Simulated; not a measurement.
Correlation energies from several functionals, in hartree. Species: Cu+ [Ar] 3d10; B3+ [He]; Ga3+ [Ar] 3d10. All-electron calculation, non-relativistic Kohn-Sham, LDA (Slater exchange, Perdew-Wang correlation), spin-polarised, spherical densities, point nucleus. Program: a radial shooting solver on a logarithmic mesh with Libxc functionals. Every spin shell is full or empty, so the densities are truly spherical. Functionals are evaluated on that one density, not self-consistently.

functional      Cu+        B3+     Ga3+
PW92        -2.5134   -0.16219  -2.6242
PZ          -2.5089   -0.16150  -2.6200
Wigner      -1.4921   -0.10589  -1.5079
Chachiyo    -2.4744   -0.15905  -2.5860
PBE         -1.3253  -0.046404  -1.3852
PBEsol      -1.5183  -0.059452  -1.5828
LYP         -1.3502  -0.049847  -1.3898
P86         -1.5011  -0.052607  -1.5675
PW91        -1.4392  -0.055215  -1.5060
OP (B88)    -1.3064  -0.069128  -1.3566
SCAN        -1.3411  -0.042292  -1.3842
r2SCAN      -1.3479  -0.042292  -1.3921

Cost: 3 timed runs behind this needed 0.04 to 0.13 s of wall time each, on one thread (processor not recorded).
